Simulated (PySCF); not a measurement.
C4H3NO, SMILES C1COC=1C#N. Geometry optimised at PBE-D3(BJ)/def2-SVP. This is a generated structure with no PubChem entry under its InChIKey; it may be hypothetical.

Computed equilibrium geometry at PBE-D3(BJ)/def2-SVP (PySCF confirms it by a frequency run) as bond lengths and angles, and its point group:
point group Cs.
Atoms: N1 C2 C3 C4 C5 O6 H7 H8 H9. Bonds (Å): N1–C2 1.174, C2–C3 1.423, C3–C4 1.363, C3–O6 1.390, C4–C5 1.506, C4–H7 1.093, C5–O6 1.476, C5–H8 1.110, C5–H9 1.110. Angles (°): N1–C2–C3 179.1, C2–C3–C4 138.2, C2–C3–O6 122.9, C4–C3–O6 98.9, C3–C4–C5 85.9, C3–C4–H7 137.0, C5–C4–H7 137.1, C4–C5–O6 89.1, C4–C5–H8 117.3, C4–C5–H9 117.3, O6–C5–H8 110.2, O6–C5–H9 110.2, H8–C5–H9 110.5, C3–O6–C5 86.1.
